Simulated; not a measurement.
Isolated molecules relaxed with PBE0-D4/def2-TZVP; ΔE leaves out vibrations. CBS: MP2 limit from def2 TZ/QZ plus the TZ coupled-cluster correction, frozen cores. This one scheme is used for every species. Double bonds are as drawn, so ΔE can hold a change between cis and trans. Each species was taken in one conformer, which may not be the lowest.

Reaction (substitution at a C–N bond): `C=N/C(F)=C/[SiH3]` + HCl → `F/C(Cl)=C\[SiH3]` + `C=N`

```csv
species,MP2/def2-QZVPP energy (Eh)
`C=N/C(F)=C/[SiH3]`,-561.13276
HCl,-460.33593
`F/C(Cl)=C\[SiH3]`,-926.98046
`C=N`,-94.47062
```

Problem. Work out ΔE.

Solution. ΔE = (-926.98046) + (-94.47062) − (-561.13276) − (-460.33593) = 0.01761 Eh = +0.48 eV. CCSD(T)/CBS gives +0.49 eV.

Largest T1 diagnostic among the species: 0.014.

In def2-TZVPP, CCSD(T) changes the Hartree–Fock value by −0.04 eV (the triples alone add +0.00 eV) and MP2 changes it by −0.05 eV.

Wall times of runs on species here: CCSD(T)/def2-TZVPP single point (4 runs), 0.25 s to 5.1 min each. They ran on 2 to 4 threads of Arm Neoverse V1 or Arm Neoverse V2 (where recorded). Some shared hosts; development build.
